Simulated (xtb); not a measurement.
xtb input (GFN2-xTB):

```bash
xtb mol.xyz --gfn 2 --sp --chrg 0 --uhf 0
```
mol.xyz:
```
3

Al    -0.00000000    -0.00000000    -0.73119133
O      0.00000000     0.00000000     0.95029607
H      0.00000000     0.00000000     1.90311872
```

End of the output:

```
         :::::::::::::::::::::::::::::::::::::::::::::::::::::
         ::                     SUMMARY                     ::
         :::::::::::::::::::::::::::::::::::::::::::::::::::::
         :: total energy              -5.661699962562 Eh    ::
         :: gradient norm              0.025340298144 Eh/a0 ::
         :: HOMO-LUMO gap              3.043242383156 eV    ::
         ::.................................................::
         :: SCC energy                -5.692866677830 Eh    ::
         :: -> isotropic ES            0.025831488399 Eh    ::
         :: -> anisotropic ES          0.001019349758 Eh    ::
         :: -> anisotropic XC         -0.002481728959 Eh    ::
         :: -> dispersion             -0.000745733609 Eh    ::
         :: repulsion energy           0.031166715268 Eh    ::
         :: add. restraining           0.000000000000 Eh    ::
         :: total charge               0.000000000000 e     ::
         :::::::::::::::::::::::::::::::::::::::::::::::::::::

           -------------------------------------------------
          |                Property Printout                |
           -------------------------------------------------

    * Orbital Energies and Occupations

         #    Occupation            Energy/Eh            Energy/eV
      -------------------------------------------------------------
         1        2.0000           -0.6576343             -17.8951
         2        2.0000           -0.5510924             -14.9960
         3        2.0000           -0.4566096             -12.4250
         4        2.0000           -0.4566096             -12.4250
         5        2.0000           -0.2981725              -8.1137 (HOMO)
         6                         -0.1863354              -5.0704 (LUMO)
         7                         -0.1863354              -5.0704
         8                         -0.1425427              -3.8788
         9                         -0.0957325              -2.6050
        10                         -0.0957325              -2.6050
        11                          0.0201354               0.5479
        12                          0.0201354               0.5479
        13                          0.1406434               3.8271
        14                          0.7787623              21.1912
      -------------------------------------------------------------
                  HL-Gap            0.1118371 Eh            3.0432 eV
Note: The following floating-point exceptions are signalling: IEEE_DENORMAL
normal termination of xtb
             Fermi-level           -0.2422539 Eh           -6.5921 eV

     #   Z          covCN         q      C6AA      α(0)
     1  13 Al       0.735     0.194   380.485    50.858
     2   8 O        1.541    -0.476    22.459     6.393
     3   1 H        0.806     0.282     0.777     1.385

 Mol. C6AA /au·bohr⁶  :        593.199321
 Mol. C8AA /au·bohr⁸  :      44724.662617
 Mol. α(0) /au        :         58.635897

Wiberg/Mayer (AO) data.
largest (>0.10) Wiberg bond orders for each atom

 ---------------------------------------------------------------------------
     #   Z sym  total        # sym  WBO       # sym  WBO       # sym  WBO
 ---------------------------------------------------------------------------
     1  13 Al   1.459 --     2 O    1.410
     2   8 O    2.281 --     1 Al   1.410     3 H    0.871
     3   1 H    0.920 --     2 O    0.871
 ---------------------------------------------------------------------------

Topologies differ in total number of bonds
Writing topology from bond orders to xtbtopo.mol

molecular dipole:
                 x           y           z       tot (Debye)
 q only:        0.000       0.000      -0.107
   full:       -0.000       0.000       0.203       0.515
molecular quadrupole (traceless):
                xx          xy          yy          xz          yz          zz
 q only:       -1.242       0.000      -1.242       0.000       0.000       2.484
  q+dip:       -1.748       0.000      -1.748       0.000      -0.000       3.496
   full:       -0.916      -0.000      -0.916       0.000      -0.000       1.832

           -------------------------------------------------
          | TOTAL ENERGY               -5.661699962562 Eh   |
          | GRADIENT NORM               0.025340298144 Eh/α |
          | HOMO-LUMO GAP               3.043242383156 eV   |
           -------------------------------------------------

------------------------------------------------------------------------
------------------------------------------------------------------------
 total:
 SCF:
```
